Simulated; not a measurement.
The input (input.yaml):

```yaml
crystal:
  periodic: [false, false, false]
  atoms:
    - { symbol: Ge, position_ang: [0.0, 0.0, 0.0] }
    - { symbol: H, position_ang: [0.9237, 0.0, 1.4863] }
    - { symbol: O, position_ang: [1.9022, 0.0, 0.5126] }
    - { symbol: H, position_ang: [2.2186, -0.9521, 0.3959] }
    - { symbol: O, position_ang: [-0.8337, 1.4443, -0.5894] }
    - { symbol: H, position_ang: [-1.7915, 1.2136, -0.8118] }
    - { symbol: H, position_ang: [-0.73, -1.2648, -0.5162] }
basis:
  gaussian: { orbitals: def2-SVP }
hamiltonian:
  xc: { name: BHLYP }
  dispersion: d4
relax:
  f_tol: 0.15
  max_steps: 25
  restrain:
    - { distance: [1, 2], at: 1.01, k: 30.0 }
    - { distance: [0, 1], at: 2.75, k: 30.0 }
    - { distance: [0, 2], at: 2.97, k: 30.0 }
```

Launched with:

```bash
$ dft run input.yaml --threads 1 --pin off --max-ram 2048MiB --backend cpu --events-out ev --progress --plain --runs-dir out
```

Hardware: 1 thread of AMD EPYC 7R43 64-Core Processor (Zen 3), on a shared host.

Problem. Roughly how long does this run take, and how much memory?

Solution. 110 s, with a peak of 0.17 GiB, for 16 ionic steps.
